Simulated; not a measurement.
Reactions of CH$_{4}$O$_{2}$Si, SMILES `CO[Si]O`.

Computed with an electronic-structure code on PBE0-D4/def2-TZVP structures; ΔE is electronic, products minus reactants. CCSD(T)/CBS is the MP2 limit (def2-TZVPP, def2-QZVPP) plus CCSD(T) − MP2 in def2-TZVPP, frozen cores. This one scheme is used for every species. One conformer a species, not always the lowest.

```tsv
reaction	MP2/CBS(def2) (eV)	CCSD(T)/CBS(def2) (eV)
`CO[Si]O` + `CNC` → `CN(C)[Si]O` + CH₃OH	0.40	0.43
`CO[Si]O` + CH₄ → `CO[Si]C` + H₂O	1.72	1.68
`CO[Si]O` + `OB[SiH3]` → `COB[SiH3]` + `O[Si]O`	-0.10	-0.10
`CO[Si]O` + `CC(C)(C)O` → `CC(C)(C)O[Si]O` + CH₃OH	0.04	0.05
`CO[Si]O` + `CCCCS` → `CCCCSC` + `O[Si]O`	-0.62	-0.54
```

Largest T1 diagnostic: 0.015, for `O[Si]O`.

Wall times of runs on species here: PBE0-D4/def2-TZVP vibrational analysis (11 runs), 0.8 s to 4.7 min each. They ran on 2 to 4 threads of various Arm Neoverse and Intel Xeon processors (where recorded). Some shared hosts; development build.
